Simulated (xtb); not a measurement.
xtb input (GFN1-xTB):

```bash
xtb mol.xyz --gfn 1 --opt tight --chrg 0 --uhf 0
```
mol.xyz:
```
5

Mg     0.00044284     0.00155158     0.00008705
O     -0.16881874    -0.05431306     1.76260046
O      0.16692240     0.04766886    -1.76297324
H      0.14554465    -0.17160218     2.65193648
H     -0.13568805     0.20613678    -2.64999887
```

End of the output:

```
         :::::::::::::::::::::::::::::::::::::::::::::::::::::
         ::                     SUMMARY                     ::
         :::::::::::::::::::::::::::::::::::::::::::::::::::::
         :: total energy             -11.177989236791 Eh    ::
         :: gradient norm              0.000124014308 Eh/a0 ::
         :: HOMO-LUMO gap              4.099070123582 eV    ::
         ::.................................................::
         :: SCC energy               -11.238243418367 Eh    ::
         :: -> electrostatic           0.150698956159 Eh    ::
         :: repulsion energy           0.060968961598 Eh    ::
         :: dispersion energy         -0.000714780021 Eh    ::
         :: halogen bond corr.         0.000000000000 Eh    ::
         :: add. restraining           0.000000000000 Eh    ::
         :: total charge              -0.000000000000 e     ::
         :::::::::::::::::::::::::::::::::::::::::::::::::::::

           -------------------------------------------------
          |                Property Printout                |
           -------------------------------------------------

    * Orbital Energies and Occupations

         #    Occupation            Energy/Eh            Energy/eV
      -------------------------------------------------------------
         1        2.0000           -0.7316588             -19.9095
         2        2.0000           -0.7143711             -19.4390
         3        2.0000           -0.5680134             -15.4564
         4        2.0000           -0.5465802             -14.8732
         5        2.0000           -0.4941452             -13.4464
         6        2.0000           -0.4865812             -13.2405
         7        2.0000           -0.4657885             -12.6747
         8        2.0000           -0.4645461             -12.6409 (HOMO)
         9                         -0.3139080              -8.5419 (LUMO)
        10                         -0.1254176              -3.4128
        11                         -0.1100368              -2.9943
        12                         -0.0999530              -2.7199
        13                         -0.0678880              -1.8473
        14                          0.3533337               9.6147
        15                          0.4327919              11.7769
        16                          0.6256856              17.0258
      -------------------------------------------------------------
                  HL-Gap            0.1506381 Eh            4.0991 eV
             Fermi-level           -0.3892270 Eh          -10.5914 eV

  Mulliken/CM5 charges         n(s)   n(p)   n(d)
     1Mg    0.75365  1.10631   0.557  0.689  0.000
     2O    -0.72314 -1.06968   1.674  5.049  0.000
     3O    -0.72314 -1.06967   1.674  5.049  0.000
     4H     0.34632  0.51652   0.654  0.000  0.000
     5H     0.34632  0.51651   0.654  0.000  0.000

Wiberg/Mayer (AO) data.
largest (>0.10) Wiberg bond orders for each atom

 ---------------------------------------------------------------------------
     #   Z sym  total        # sym  WBO       # sym  WBO       # sym  WBO
 ---------------------------------------------------------------------------
     1  12 Mg   2.018 --     3 O    0.983     2 O    0.983
     2   8 O    1.916 --     1 Mg   0.983     4 H    0.848
     3   8 O    1.916 --     1 Mg   0.983     5 H    0.848
     4   1 H    0.881 --     2 O    0.848
     5   1 H    0.881 --     3 O    0.848
 ---------------------------------------------------------------------------

Topologies differ in total number of bonds
Writing topology from bond orders to xtbtopo.mol

 dipole moment from electron density (au)
     X       Y       Z
   0.4216   1.4773   0.0829  total (Debye):    3.911
Note: The following floating-point exceptions are signalling: IEEE_DENORMAL
normal termination of xtb

           -------------------------------------------------
          |                Geometry Summary                 |
           -------------------------------------------------

      molecular mass/u    :       58.3197430
   center of mass at/Å    :       -0.0194137      -0.0679488      -0.0038101
  moments of inertia/u·Å² :        0.2408879E+01   0.1021321E+03   0.1045407E+03
rotational constants/cm⁻¹ :        0.6998124E+01   0.1650571E+00   0.1612542E+00

 * 4 selected distances

     #   Z          #   Z                                           value/Å
     1  12 Mg       2   8 O                                       1.7197507 (max)
     1  12 Mg       3   8 O                                       1.7197494
     2   8 O        4   1 H                                       0.9545574 (min)
     3   8 O        5   1 H                                       0.9545763

 * 2 distinct bonds (by element types)

   Z      Z             #   av. dist./Å        max./Å        min./Å
   1 H    8 O           2     0.9545669     0.9545763     0.9545574
   8 O   12 Mg          2     1.7197500     1.7197507     1.7197494

optimized geometry written to: xtbopt.xyz

           -------------------------------------------------
          | TOTAL ENERGY              -11.177989236791 Eh   |
          | GRADIENT NORM               0.000124014308 Eh/α |
          | HOMO-LUMO GAP               4.099070123582 eV   |
           -------------------------------------------------

------------------------------------------------------------------------
------------------------------------------------------------------------
 total:
 SCF:
 ANC optimizer:
```
